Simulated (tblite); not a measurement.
Record of a relaxation.

Species: C5H5BF3O (doublet state).
SMILES with atom numbers: `[F:1][B:2]([F:3])[C:4]1[CH2:5][O:6][CH:7]=[C:8]([F:9])[CH2:10]1` (hydrogens: H11, H12 on C5; H13 on C7; H14, H15 on C10)
Bond orders are those of one Lewis drawing.

Computed with GFN2-xTB (tblite), gas phase: L-BFGS steps from a force-field or distance-geometry start until the largest atomic force falls under 0.01 eV/Å. 12 of its 129 geometries are shown.

Step 0: E = -890.1558 eV, largest atomic force 3.509 eV/Å
```
atom  x, y, z in Å  |  force x, y, z in eV/Å
F1      0.835    0.009    2.260    1.717   1.115  -2.768
B2      1.498    0.409    1.036    2.649  -1.020   1.986
F3      2.897    0.794    1.187   -3.464  -0.548   0.105
C4      1.016   -0.086   -0.382   -1.390   0.294   2.103
C5      0.351   -1.451   -0.291    0.583   0.305  -0.830
O6     -1.051   -1.380   -0.083   -1.151   0.830   0.865
C7     -1.662   -0.179    0.312    0.751  -0.562  -0.024
C8     -1.146    0.978   -0.128   -0.555  -0.546   0.602
F9     -1.691    2.170    0.209    0.447  -0.334  -0.162
C10     0.035    0.852   -1.016    0.193   0.298  -2.481
H11     0.857   -2.095    0.448   -0.445   0.254   0.090
H12     0.482   -1.964   -1.274   -0.120   0.188   0.346
H13    -2.537   -0.206    0.980    0.575  -0.466  -0.586
H14    -0.341    0.336   -1.942    0.281   0.485   0.347
H15     0.452    1.821   -1.338   -0.073  -0.294   0.407
```

Step 12: E = -891.3615 eV, largest atomic force 0.346 eV/Å
```
atom  x, y, z in Å  |  force x, y, z in eV/Å
F1      1.073   -0.016    2.212    0.174  -0.091   0.009
B2      1.604    0.359    1.051    0.213  -0.098   0.005
F3      2.790    0.932    1.181   -0.274   0.147  -0.152
C4      0.889   -0.056   -0.255   -0.295  -0.021  -0.028
C5      0.278   -1.422   -0.257   -0.124  -0.075   0.011
O6     -1.136   -1.439    0.045    0.070   0.039  -0.062
C7     -1.680   -0.238    0.296    0.080  -0.084  -0.009
C8     -1.154    0.885   -0.213    0.033   0.106   0.054
F9     -1.581    2.093    0.206   -0.070   0.029  -0.098
C10     0.064    0.855   -1.116   -0.140   0.083  -0.010
H11     0.732   -2.070    0.497    0.081  -0.069  -0.112
H12     0.379   -1.867   -1.258    0.062  -0.071   0.147
H13    -2.543   -0.304    0.948    0.031   0.211  -0.181
H14    -0.193    0.443   -2.103    0.152  -0.082   0.248
H15     0.473    1.853   -1.258    0.007  -0.025   0.177
```

Step 23: E = -891.7177 eV, largest atomic force 0.708 eV/Å
```
atom  x, y, z in Å  |  force x, y, z in eV/Å
F1      1.743   -0.312    2.210    0.093  -0.065  -0.270
B2      1.672    0.300    1.028    0.539   0.349   0.299
F3      2.451    1.386    0.933   -0.269  -0.182   0.119
C4      0.808   -0.146   -0.124    0.203   0.278  -0.025
C5      0.180   -1.485   -0.205   -0.024   0.039   0.156
O6     -1.221   -1.442    0.104   -0.248  -0.218  -0.164
C7     -1.756   -0.219    0.217    0.051  -0.157   0.011
C8     -1.180    0.877   -0.290   -0.104   0.060   0.322
F9     -1.695    2.070    0.067    0.009   0.262  -0.224
C10     0.145    0.854   -1.008   -0.364   0.097  -0.097
H11     0.627   -2.152    0.531   -0.006  -0.200  -0.011
H12     0.311   -1.901   -1.218   -0.144  -0.045   0.149
H13    -2.696   -0.186    0.757    0.103  -0.086  -0.153
H14     0.035    0.507   -2.034   -0.004   0.020  -0.145
H15     0.570    1.857   -0.989    0.167  -0.153   0.035
```

Step 35: E = -891.8767 eV, largest atomic force 0.166 eV/Å
```
atom  x, y, z in Å  |  force x, y, z in eV/Å
F1      2.319   -0.478    1.940   -0.006  -0.021  -0.038
B2      1.791    0.308    1.006    0.013  -0.159  -0.032
F3      2.209    1.571    1.051   -0.009  -0.094   0.002
C4      0.806   -0.164   -0.045   -0.013  -0.042   0.061
C5      0.137   -1.497   -0.120    0.042   0.091   0.032
O6     -1.282   -1.421    0.114    0.122  -0.009  -0.079
C7     -1.831   -0.194    0.155    0.022  -0.070   0.023
C8     -1.222    0.905   -0.296    0.004   0.032   0.027
F9     -1.760    2.126   -0.132   -0.159   0.010   0.024
C10     0.141    0.850   -0.922    0.088  -0.066   0.022
H11     0.527   -2.219    0.607   -0.025   0.164   0.001
H12     0.274   -1.928   -1.129   -0.048   0.057   0.117
H13    -2.828   -0.205    0.568   -0.011   0.050  -0.010
H14     0.070    0.544   -1.966    0.060  -0.046  -0.110
H15     0.643    1.811   -0.852   -0.081   0.102  -0.041
```

Step 47: E = -891.9107 eV, largest atomic force 0.129 eV/Å
```
atom  x, y, z in Å  |  force x, y, z in eV/Å
F1      2.446   -0.621    1.776    0.045  -0.092   0.078
B2      1.848    0.265    0.988   -0.062  -0.009  -0.010
F3      2.248    1.518    1.167    0.060   0.036  -0.060
C4      0.792   -0.120   -0.022    0.015   0.042  -0.063
C5      0.139   -1.456   -0.072    0.001   0.021   0.008
O6     -1.282   -1.414    0.105   -0.036   0.034   0.026
C7     -1.858   -0.200    0.122    0.020   0.049   0.027
C8     -1.263    0.907   -0.328    0.001   0.007  -0.013
F9     -1.857    2.109   -0.193   -0.016  -0.011  -0.020
C10     0.124    0.878   -0.913   -0.038   0.002  -0.043
H11     0.527   -2.119    0.705   -0.006  -0.019   0.041
H12     0.307   -1.937   -1.048    0.065   0.010  -0.013
H13    -2.863   -0.207    0.520    0.021  -0.034  -0.044
H14     0.101    0.541   -1.954   -0.035   0.002  -0.028
H15     0.587    1.864   -0.876   -0.034  -0.038   0.114
```

Step 58: E = -891.9243 eV, largest atomic force 0.109 eV/Å
```
atom  x, y, z in Å  |  force x, y, z in eV/Å
F1      2.402   -0.681    1.775    0.028   0.069  -0.048
B2      1.881    0.238    0.961   -0.053  -0.032   0.090
F3      2.369    1.461    1.117    0.081   0.021  -0.032
C4      0.788   -0.099   -0.025    0.041   0.016  -0.057
C5      0.147   -1.439   -0.047    0.004   0.011  -0.008
O6     -1.274   -1.413    0.102   -0.029  -0.002   0.016
C7     -1.869   -0.205    0.115   -0.013   0.004  -0.032
C8     -1.292    0.907   -0.341   -0.007  -0.030   0.006
F9     -1.909    2.101   -0.248   -0.034  -0.030   0.022
C10     0.103    0.899   -0.902   -0.026   0.041  -0.002
H11     0.533   -2.072    0.757   -0.028  -0.021   0.009
H12     0.361   -1.940   -1.004   -0.035  -0.030  -0.010
H13    -2.878   -0.238    0.496   -0.018  -0.003  -0.021
H14     0.088    0.598   -1.956    0.046  -0.022   0.039
H15     0.544    1.892   -0.824    0.042   0.009   0.029
```

Step 70: E = -891.9504 eV, largest atomic force 0.110 eV/Å
```
atom  x, y, z in Å  |  force x, y, z in eV/Å
F1      2.611   -0.729    1.635   -0.040   0.025  -0.062
B2      2.023    0.190    0.871   -0.063   0.019  -0.030
F3      2.629    1.374    0.870   -0.045  -0.075  -0.005
C4      0.767   -0.086    0.063    0.042  -0.018  -0.003
C5      0.105   -1.419    0.062   -0.011   0.014   0.015
O6     -1.319   -1.419    0.132    0.044  -0.005   0.001
C7     -1.960   -0.237    0.008    0.018  -0.059  -0.011
C8     -1.378    0.884   -0.400    0.020   0.029   0.035
F9     -2.076    2.040   -0.447    0.023  -0.018  -0.037
C10     0.082    0.964   -0.751    0.005   0.007  -0.002
H11     0.459   -2.021    0.907   -0.038   0.008  -0.039
H12     0.373   -1.968   -0.862   -0.003   0.080   0.076
H13    -3.011   -0.307    0.244    0.024  -0.008   0.021
H14     0.216    0.785   -1.828    0.017   0.001   0.047
H15     0.473    1.957   -0.524    0.008   0.001  -0.006
```

Step 81: E = -891.9541 eV, largest atomic force 0.019 eV/Å
```
atom  x, y, z in Å  |  force x, y, z in eV/Å
F1      2.667   -0.775    1.543   -0.005  -0.001   0.007
B2      2.053    0.171    0.837    0.003   0.002  -0.019
F3      2.680    1.342    0.821   -0.013  -0.007   0.008
C4      0.756   -0.074    0.095    0.007   0.005  -0.010
C5      0.094   -1.404    0.105    0.008   0.000   0.002
O6     -1.327   -1.419    0.145    0.002   0.001   0.013
C7     -1.978   -0.247   -0.021    0.001  -0.002  -0.007
C8     -1.397    0.878   -0.417    0.001   0.003  -0.011
F9     -2.113    2.019   -0.531   -0.003  -0.008  -0.003
C10     0.073    0.986   -0.706   -0.002   0.008  -0.004
H11     0.433   -1.997    0.961    0.006  -0.004   0.002
H12     0.393   -1.954   -0.805   -0.010  -0.007   0.000
H13    -3.035   -0.333    0.180    0.003   0.007   0.008
H14     0.254    0.837   -1.780    0.004   0.004   0.000
H15     0.444    1.979   -0.447    0.000  -0.001   0.015
```

Step 93: E = -891.9559 eV, largest atomic force 0.021 eV/Å
```
atom  x, y, z in Å  |  force x, y, z in eV/Å
F1      2.729   -0.817    1.446    0.007  -0.005   0.008
B2      2.094    0.144    0.781   -0.008  -0.002  -0.002
F3      2.728    1.309    0.751    0.012   0.003   0.004
C4      0.753   -0.074    0.109   -0.004   0.005  -0.008
C5      0.080   -1.397    0.151    0.002   0.006   0.003
O6     -1.338   -1.410    0.209   -0.002   0.001   0.005
C7     -1.997   -0.257   -0.051   -0.001  -0.005   0.012
C8     -1.416    0.861   -0.462   -0.007   0.001   0.000
F9     -2.154    1.975   -0.678    0.007  -0.013  -0.014
C10     0.065    1.014   -0.646   -0.007   0.006   0.013
H11     0.426   -1.971    1.018    0.009  -0.015  -0.001
H12     0.373   -1.972   -0.747   -0.013   0.015  -0.008
H13    -3.061   -0.352    0.104    0.014   0.006  -0.014
H14     0.323    0.961   -1.715   -0.015  -0.013   0.005
H15     0.392    1.995   -0.294    0.005   0.008  -0.004
```

Step 105: E = -891.9626 eV, largest atomic force 0.110 eV/Å
```
atom  x, y, z in Å  |  force x, y, z in eV/Å
F1      2.809   -0.873    1.318    0.048  -0.053   0.057
B2      2.149    0.114    0.727   -0.019   0.034  -0.041
F3      2.809    1.264    0.664    0.005   0.009   0.005
C4      0.756   -0.062    0.154   -0.029   0.016  -0.044
C5      0.060   -1.379    0.214   -0.007   0.009  -0.002
O6     -1.347   -1.349    0.417    0.012   0.042  -0.035
C7     -2.013   -0.275   -0.073   -0.024   0.007   0.107
C8     -1.426    0.825   -0.521   -0.014   0.003  -0.054
F9     -2.175    1.854   -0.985   -0.002  -0.001  -0.009
C10     0.052    1.050   -0.541   -0.029  -0.002  -0.008
H11     0.466   -1.988    1.028   -0.013  -0.010  -0.041
H12     0.250   -1.921   -0.733    0.011   0.023   0.015
H13    -3.084   -0.389   -0.024    0.007  -0.033   0.006
H14     0.387    1.125   -1.590    0.057  -0.006   0.084
H15     0.302    2.011   -0.077   -0.003  -0.038  -0.041
```

Step 116: E = -891.9712 eV, largest atomic force 0.136 eV/Å
```
atom  x, y, z in Å  |  force x, y, z in eV/Å
F1      2.807   -0.865    1.354    0.005   0.000   0.014
B2      2.151    0.118    0.748    0.013  -0.024  -0.001
F3      2.817    1.265    0.671    0.022   0.034   0.015
C4      0.765   -0.059    0.164   -0.011  -0.014   0.000
C5      0.055   -1.372    0.197   -0.012  -0.003   0.000
O6     -1.325   -1.293    0.536    0.007  -0.002   0.010
C7     -2.007   -0.266   -0.020    0.014  -0.009  -0.013
C8     -1.420    0.793   -0.563    0.049  -0.075   0.013
F9     -2.163    1.766   -1.137   -0.076   0.108  -0.032
C10     0.051    1.045   -0.528    0.037  -0.009  -0.018
H11     0.501   -2.049    0.929    0.010   0.027  -0.006
H12     0.138   -1.845   -0.800   -0.018   0.018   0.001
H13    -3.078   -0.389    0.030   -0.012  -0.006   0.008
H14     0.437    1.151   -1.554   -0.014  -0.020  -0.012
H15     0.265    2.008   -0.049   -0.014  -0.025   0.021
```

Step 128: E = -891.9748 eV, largest atomic force 0.008 eV/Å
```
atom  x, y, z in Å  |  force x, y, z in eV/Å
F1      2.763   -0.834    1.446    0.002  -0.002   0.001
B2      2.124    0.137    0.802    0.001   0.005   0.003
F3      2.765    1.301    0.778    0.000  -0.002  -0.001
C4      0.779   -0.068    0.135   -0.003  -0.002  -0.004
C5      0.068   -1.381    0.147   -0.001   0.000   0.001
O6     -1.296   -1.290    0.549    0.002   0.004   0.003
C7     -1.989   -0.254    0.025    0.004  -0.001  -0.001
C8     -1.411    0.791   -0.556    0.000  -0.003   0.000
F9     -2.165    1.782   -1.091   -0.002   0.001   0.002
C10     0.066    1.019   -0.583   -0.004  -0.004   0.005
H11     0.536   -2.082    0.839   -0.003  -0.004   0.000
H12     0.094   -1.815   -0.869    0.002  -0.002  -0.002
H13    -3.057   -0.358    0.136   -0.003   0.002  -0.001
H14     0.411    1.064   -1.628    0.002   0.004  -0.003
H15     0.309    1.996   -0.151   -0.001   0.007  -0.004
```

**Question.** Summarise the path.

**Answer.** The energy falls by 41.95 kcal/mol from step 0 to step 128; nine tenths of that is first reached at step 26. It rises by more than 0.2 meV at step 103. The largest force goes from 3.509 to 0.008 eV/Å. Among the bonds B2–F3 changes most, from 1.458 to 1.329 Å; the atoms move by 0.970 Å rms after alignment.

**Question.** Follow the three bonds and two angles with the largest change from start to end.

**Answer.** 
```json
{"step": "0", "E above end (kcal/mol)": "41.95", "largest force (eV/Å)": "3.509", "B2–F3 (Å)": "1.458", "F1–B2 (Å)": "1.448", "B2–C4 (Å)": "1.577", "B2–C4–C5 (°)": "111.2", "B2–C4–C10 (°)": "112.6"}
{"step": "6", "E above end (kcal/mol)": "17.06", "largest force (eV/Å)": "0.582", "B2–F3 (Å)": "1.319", "F1–B2 (Å)": "1.331", "B2–C4 (Å)": "1.535", "B2–C4–C5 (°)": "113.4", "B2–C4–C10 (°)": "125.2"}
{"step": "11", "E above end (kcal/mol)": "14.53", "largest force (eV/Å)": "0.398", "B2–F3 (Å)": "1.322", "F1–B2 (Å)": "1.330", "B2–C4 (Å)": "1.557", "B2–C4–C5 (°)": "115.2", "B2–C4–C10 (°)": "124.8"}
{"step": "17", "E above end (kcal/mol)": "10.93", "largest force (eV/Å)": "0.587", "B2–F3 (Å)": "1.329", "F1–B2 (Å)": "1.333", "B2–C4 (Å)": "1.526", "B2–C4–C5 (°)": "118.8", "B2–C4–C10 (°)": "126.7"}
{"step": "22", "E above end (kcal/mol)": "7.08", "largest force (eV/Å)": "0.409", "B2–F3 (Å)": "1.330", "F1–B2 (Å)": "1.326", "B2–C4 (Å)": "1.511", "B2–C4–C5 (°)": "122.5", "B2–C4–C10 (°)": "121.4"}
{"step": "28", "E above end (kcal/mol)": "3.41", "largest force (eV/Å)": "0.283", "B2–F3 (Å)": "1.329", "F1–B2 (Å)": "1.328", "B2–C4 (Å)": "1.518", "B2–C4–C5 (°)": "125.8", "B2–C4–C10 (°)": "119.8"}
{"step": "33", "E above end (kcal/mol)": "2.57", "largest force (eV/Å)": "0.191", "B2–F3 (Å)": "1.331", "F1–B2 (Å)": "1.329", "B2–C4 (Å)": "1.515", "B2–C4–C5 (°)": "127.1", "B2–C4–C10 (°)": "118.5"}
{"step": "39", "E above end (kcal/mol)": "1.90", "largest force (eV/Å)": "0.130", "B2–F3 (Å)": "1.330", "F1–B2 (Å)": "1.329", "B2–C4 (Å)": "1.509", "B2–C4–C5 (°)": "126.4", "B2–C4–C10 (°)": "120.1"}
{"step": "45", "E above end (kcal/mol)": "1.55", "largest force (eV/Å)": "0.128", "B2–F3 (Å)": "1.329", "F1–B2 (Å)": "1.327", "B2–C4 (Å)": "1.513", "B2–C4–C5 (°)": "124.3", "B2–C4–C10 (°)": "122.4"}
{"step": "50", "E above end (kcal/mol)": "1.37", "largest force (eV/Å)": "0.077", "B2–F3 (Å)": "1.328", "F1–B2 (Å)": "1.333", "B2–C4 (Å)": "1.510", "B2–C4–C5 (°)": "122.8", "B2–C4–C10 (°)": "123.5"}
{"step": "56", "E above end (kcal/mol)": "1.23", "largest force (eV/Å)": "0.077", "B2–F3 (Å)": "1.328", "F1–B2 (Å)": "1.332", "B2–C4 (Å)": "1.511", "B2–C4–C5 (°)": "121.6", "B2–C4–C10 (°)": "124.4"}
{"step": "61", "E above end (kcal/mol)": "1.02", "largest force (eV/Å)": "0.171", "B2–F3 (Å)": "1.330", "F1–B2 (Å)": "1.334", "B2–C4 (Å)": "1.513", "B2–C4–C5 (°)": "121.4", "B2–C4–C10 (°)": "124.3"}
{"step": "67", "E above end (kcal/mol)": "0.63", "largest force (eV/Å)": "0.080", "B2–F3 (Å)": "1.328", "F1–B2 (Å)": "1.332", "B2–C4 (Å)": "1.516", "B2–C4–C5 (°)": "121.8", "B2–C4–C10 (°)": "123.2"}
{"step": "72", "E above end (kcal/mol)": "0.52", "largest force (eV/Å)": "0.050", "B2–F3 (Å)": "1.329", "F1–B2 (Å)": "1.331", "B2–C4 (Å)": "1.515", "B2–C4–C5 (°)": "122.0", "B2–C4–C10 (°)": "122.7"}
{"step": "78", "E above end (kcal/mol)": "0.48", "largest force (eV/Å)": "0.028", "B2–F3 (Å)": "1.328", "F1–B2 (Å)": "1.331", "B2–C4 (Å)": "1.514", "B2–C4–C5 (°)": "121.6", "B2–C4–C10 (°)": "122.7"}
{"step": "83", "E above end (kcal/mol)": "0.47", "largest force (eV/Å)": "0.025", "B2–F3 (Å)": "1.328", "F1–B2 (Å)": "1.331", "B2–C4 (Å)": "1.514", "B2–C4–C5 (°)": "121.4", "B2–C4–C10 (°)": "122.7"}
{"step": "89", "E above end (kcal/mol)": "0.45", "largest force (eV/Å)": "0.036", "B2–F3 (Å)": "1.328", "F1–B2 (Å)": "1.330", "B2–C4 (Å)": "1.516", "B2–C4–C5 (°)": "121.3", "B2–C4–C10 (°)": "121.9"}
{"step": "95", "E above end (kcal/mol)": "0.43", "largest force (eV/Å)": "0.025", "B2–F3 (Å)": "1.327", "F1–B2 (Å)": "1.330", "B2–C4 (Å)": "1.516", "B2–C4–C5 (°)": "121.1", "B2–C4–C10 (°)": "121.7"}
{"step": "100", "E above end (kcal/mol)": "0.40", "largest force (eV/Å)": "0.084", "B2–F3 (Å)": "1.329", "F1–B2 (Å)": "1.329", "B2–C4 (Å)": "1.516", "B2–C4–C5 (°)": "120.8", "B2–C4–C10 (°)": "121.5"}
{"step": "106", "E above end (kcal/mol)": "0.24", "largest force (eV/Å)": "0.073", "B2–F3 (Å)": "1.328", "F1–B2 (Å)": "1.327", "B2–C4 (Å)": "1.517", "B2–C4–C5 (°)": "121.2", "B2–C4–C10 (°)": "121.5"}
{"step": "111", "E above end (kcal/mol)": "0.17", "largest force (eV/Å)": "0.050", "B2–F3 (Å)": "1.329", "F1–B2 (Å)": "1.329", "B2–C4 (Å)": "1.516", "B2–C4–C5 (°)": "121.3", "B2–C4–C10 (°)": "122.0"}
{"step": "117", "E above end (kcal/mol)": "0.06", "largest force (eV/Å)": "0.099", "B2–F3 (Å)": "1.328", "F1–B2 (Å)": "1.328", "B2–C4 (Å)": "1.515", "B2–C4–C5 (°)": "122.2", "B2–C4–C10 (°)": "122.2"}
{"step": "122", "E above end (kcal/mol)": "0.02", "largest force (eV/Å)": "0.036", "B2–F3 (Å)": "1.329", "F1–B2 (Å)": "1.329", "B2–C4 (Å)": "1.515", "B2–C4–C5 (°)": "122.6", "B2–C4–C10 (°)": "122.5"}
{"step": "128", "E above end (kcal/mol)": "0.00", "largest force (eV/Å)": "0.008", "B2–F3 (Å)": "1.329", "F1–B2 (Å)": "1.328", "B2–C4 (Å)": "1.515", "B2–C4–C5 (°)": "122.6", "B2–C4–C10 (°)": "122.7"}
```

What follows is the cost of the whole relaxation. On an Arm Neoverse V2 with one thread, shared host with 96 logical CPUs at a one-minute load of 42, this took 0.69 s.
